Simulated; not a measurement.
Species: No. Configuration: [Rn] 5f14 7s2. Calculated with a radial shooting solver on a logarithmic mesh with Libxc functionals: scalar-relativistic Kohn-Sham, r2SCAN, spin-polarised, spherical densities, finite nucleus; meta-GGA in the generalised Kohn-Sham scheme; Fermi nuclear charge, rms radius 5.9 fm (estimated from 0.836 A^(1/3) + 0.57 fm); hard spherical wall at 12 bohr.

Radial electron density D(r) = 4 pi r^2 rho(r):

r (bohr),D(r) (e/bohr)
0.001505,60.61
0.002072,82.68
0.002877,108.4
0.003962,132.5
0.005456,149.4
0.007513,152.6
0.01035,142.1
0.01425,132.1
0.01962,145.8
0.02702,185.4
0.03721,207.0
0.05125,179.2
0.07057,167.2
0.09797,202.1
0.1349,169.4
0.1858,132.5
0.2559,152.9
0.3524,93.41
0.4852,55.21
0.6683,52.12
0.9203,31.53
1.267,16.99
1.745,7.311
2.423,2.180
3.336,0.8721
4.595,0.4139
6.328,0.1057
8.714,0.009644

D(r) has 5 maxima, at r = 0.00683, 0.0363, 0.104, 0.248, 0.569 bohr, and minima at 0.0146, 0.0641, 0.179, 0.497 bohr, inside which lie 1.81, 10.69, 30.26, 63.20 electrons.

Time and hardware: the run behind this took 0.36 s on one thread (processor not recorded).
